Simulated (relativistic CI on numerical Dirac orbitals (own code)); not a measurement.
No I: q coefficients and field-shift factors

Method of calculation: Dirac-Coulomb-Breit CI, KLI orbitals optimised for each configuration, valence Slater integrals scaled by 0.85, P86 correlation energy added to each configuration, derivatives by finite differences, QED left out (own radial code, finite nucleus).

CI space (outside the closed core [Rn] 5f14): 7s², 7s7p, 7p², 7s7d, 6d², 7s6d, 7s8s, 7s8p. Levels of other configurations are missing.

With x = (α/α₀)² − 1 an excitation energy changes as ω = ω₀ + qx; K = 2q/ω₀ is the relative enhancement. Terms are leading LS components, so labels can repeat. The field-shift factor is F = δν/δ⟨r²⟩ for the transition from the lowest level.

Lowest level 7s² ¹S0.

```
    Level  ω₀ (cm⁻¹)  q (cm⁻¹)  F (GHz/fm²)
7s7p ³P°0    16794.3     11310         -101
7s7p ³P°1    18626.1     14300         -104
7s7p ³P°2    22219.6     19610         -108
 7s6d ³D1    27803.9     25380         -121
 7s6d ³D2    27865.3     23990         -114
 7s6d ³D3    27983.8     22250         -105
7s7p ¹P°1    30050.5     13540        -73.8
 7s6d ¹D2    30763.0     25840         -132
 7s8s ³S1    33049.3     11140        -56.5
 7s8s ¹S0    34613.1     11380        -56.5
7s8p ³P°0    38680.6     13060        -74.1
7s8p ³P°1    38932.9     13470        -74.7
7s8p ³P°2    39609.2     14610        -75.6
 7s7d ³D1    41124.7     14460          -73
 7s7d ³D2    41149.2     14260        -72.1
 7s7d ³D3    41273.9     13990        -69.9
 7s7d ¹D2    42025.7     16150        -82.8
7s8p ¹P°1    42070.9     14400        -74.6
  7p² ³P0    44864.8     30510         -222
  7p² ³P1    47782.7     36040         -230
  7p² ³P2    49991.6     38800         -230
```

Correlation outside the listed configurations is missing or only estimated: errors of thousands of cm⁻¹ between configurations and terms are usual at this charge. Rates and lifetimes follow the computed energies and can be off by large factors. The fine structure of a lone outer electron comes out too small, for d and f at times inverted, and misplaced configurations move strength between like terms.

Task: Which transition from the lowest level has the largest |K|?

Result: 7s6d ³D1 at 27803.9 cm⁻¹, K = 1.83.
